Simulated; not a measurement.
An input meant for `C#Cc1ccc(C#Cc2ccccc2)cc1` (charge 0, singlet; atoms displaced at random, 0.03 Å in each coordinate).

```yaml
crystal:
  periodic: [false, false, false]
  atoms:
    - {symbol: C, position_ang: [6.945765, -0.277277, 0.079109]}
    - {symbol: C, position_ang: [5.748047, -0.208052, 0.052649]}
    - {symbol: C, position_ang: [4.217731, -0.203667, 0.041924]}
    - {symbol: C, position_ang: [3.553846, 0.697862, 0.817862]}
    - {symbol: C, position_ang: [2.136419, 0.859934, 0.834873]}
    - {symbol: C, position_ang: [1.346382, -0.108938, 0.044095]}
    - {symbol: C, position_ang: [-0.004305, -0.012165, -0.025059]}
    - {symbol: C, position_ang: [-1.265218, 0.036606, -0.005743]}
    - {symbol: C, position_ang: [-2.669628, 0.131248, -0.061653]}
    - {symbol: C, position_ang: [-3.333194, 0.911645, -0.948503]}
    - {symbol: C, position_ang: [-4.731554, 0.972016, -0.960183]}
    - {symbol: C, position_ang: [-5.505166, 0.235067, -0.117154]}
    - {symbol: C, position_ang: [-4.840993, -0.645863, 0.832509]}
    - {symbol: C, position_ang: [-3.484867, -0.703486, 0.858831]}
    - {symbol: C, position_ang: [2.028130, -0.986308, -0.819343]}
    - {symbol: C, position_ang: [3.433709, -1.120473, -0.747835]}
    - {symbol: H, position_ang: [7.950048, -0.299007, 0.133787]}
    - {symbol: H, position_ang: [4.134966, 1.478593, 1.478548]}
    - {symbol: H, position_ang: [1.640757, 1.517334, 1.457861]}
    - {symbol: H, position_ang: [-2.753316, 1.520020, -1.639960]}
    - {symbol: H, position_ang: [-5.292569, 1.608520, -1.705451]}
    - {symbol: H, position_ang: [-6.606616, 0.248075, -0.082451]}
    - {symbol: H, position_ang: [-5.449015, -1.216424, 1.572186]}
    - {symbol: H, position_ang: [-2.910068, -1.355864, 1.581669]}
    - {symbol: H, position_ang: [1.533398, -1.623024, -1.416525]}
    - {symbol: H, position_ang: [4.050671, -1.813760, -1.352731]}
basis:
  gaussian: {orbitals: "6-31++G**", final_grid: {core_spheres: 8, valence_spheres: 7, degree: 23}}
hamiltonian: {xc: {name: PBE1PBE}}
scf: {omitted_lower_state_checks: [starts]}
```

```sh
$ dft run in.yaml --threads 2 --pin off --events-out ev --progress --plain --max-ram 22528MiB --backend cuda --devices 0, --max-vram 18GiB
```

Output, abridged:

```
Error: YAML parse error: error: line 32 column 19: hamiltonian.xc: no functional is named "PBE1PBE"; the names, which are not case-sensitive, are SVWN5, SPW92, PBE, PBE0, PBEsol, revPBE, revPBE0, RPBE, rPW86-PBE, HSE06, wPBEh, LC-wPBE, HISS, HF, BLYP, B3LYP, B3LYP5, BHLYP, CAM-B3LYP, r2SCAN, r2SCANh, r2SCAN0, r2SCAN50, B97, wB97, wB97X, wB97X-V, B97M-V, wB97M-V, B2PLYP, B2GP-PLYP, PBE0-DH, PBE-QIDH
30 | basis:
31 |   gaussian: {orbitals: "6-31++G**", final_grid: {core_spheres: 8, valence_spheres: …
32 | hamiltonian: {xc: {name: PBE1PBE}}
33 | scf: {omitted_lower_state_checks: [starts]}
```

(1) What is wrong with this run?

Answers

(1) The method's name isn't one that the program takes here. The input was rejected before any iteration.

The calculation behind this (26 atoms in its input) lasted 0.05 s of wall time on one NVIDIA H100 GPU, with 2 threads of AMD EPYC 7R13. The host and GPU were shared, so the time is rough. The program was a development build.
